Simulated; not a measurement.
Reactions of CH6FGeIn, SMILES `[CH3][In]([F])[GeH3]`.

Computed with an electronic-structure code on PBE0-D4/def2-TZVP structures; ΔE is electronic, products minus reactants. CBS: MP2 limit from def2 TZ/QZ plus the TZ coupled-cluster correction, frozen cores. This one scheme is used for every species. def2 core potentials past Kr. For Ge, In outer-core shells are correlated without core-valence functions, which leaves a few kJ/mol of doubt a bond. Scalar relativity is left out up to krypton. Each species was taken in one conformer, which may not be the lowest.

Q: Order these by ΔE at CCSD(T)/CBS, lowest first. (Best estimate.)
A. `[CH3][In]([F])[GeH3]` + `N#COCN` → `[CH3][In]([F])[C]#N` + `NC[O][GeH3]`
B. `[CH3][In]([F])[GeH3]` + CH₃OH → `C[O][In]([CH3])[F]` + GeH₄
C. `[CH3][In]([F])[GeH3]` + `[SiH3]C#[C][GeH3]` → `[GeH3][C]#[C][GeH3]` + `[CH3][In]([F])[SiH3]`
D. `[CH3][In]([F])[GeH3]` + `CN[SiH2]CCl` → `C[NH][In]([CH3])[F]` + `ClC[SiH2][GeH3]`

A: A (-72.0 kJ/mol), B (+24.5 kJ/mol), C (+41.8 kJ/mol), D (+79.6 kJ/mol).

Largest T1 diagnostic: 0.016, for `C[O][In]([CH3])[F]`.

Wall-clock times of runs on species here: PBE0-D4/def2-TZVP vibrational analysis (10 runs), 17 s to 4.8 min each. They ran on 2 to 4 threads of various AMD EPYC and Arm Neoverse processors (where recorded), plus one NVIDIA H100 GPU for one of the runs. Some shared hosts and GPUs; development build.
